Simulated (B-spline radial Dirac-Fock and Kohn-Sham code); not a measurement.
Levels of muonic ⁵⁵Mn

Nucleus: ⁵⁵Mn, Gaussian distribution, rms radius 3.7057 fm (measured, Angeli and Marinova 2013).

Method: the Dirac equation of a negative muon with reduced mass in the field of a spherical finite nucleus, with the Uehling potential to all orders; nuclear polarisation, deformation, hyperfine structure, self-energy, higher-order vacuum polarisation, relativistic recoil and electron screening are left out. Computed with a radial finite-basis atomic code.

| level | binding (keV) | point nucleus, no QED (keV) | vacuum polarisation (keV) | ⟨r⟩ (fm) |
| --- | --- | --- | --- | --- |
| 1s1/2 | 1616 | 1769 | 11.008 | 16.7 |
| 2s1/2 | 423.4 | 443.3 | 1.792 | 63.7 |
| 2p1/2 | 444.6 | 443.3 | 1.687 | 50.4 |
| 2p3/2 | 441.1 | 439.6 | 1.638 | 51.0 |
| 3s1/2 | 190.7 | 196.6 | 0.543 | 141.5 |
| 3p1/2 | 197.0 | 196.6 | 0.487 | 126.8 |
| 3p3/2 | 195.9 | 195.5 | 0.474 | 127.5 |
| 3d3/2 | 195.9 | 195.5 | 0.359 | 107.0 |
| 3d5/2 | 195.5 | 195.1 | 0.356 | 107.4 |

Q: By how much does the finite nuclear size lower the 1s binding energy?

A: By 164.7 keV, 9.31 % of the point-nucleus value (point value plus vacuum polarisation less the binding energy). The 1s orbit has ⟨r⟩ = 16.7 fm.
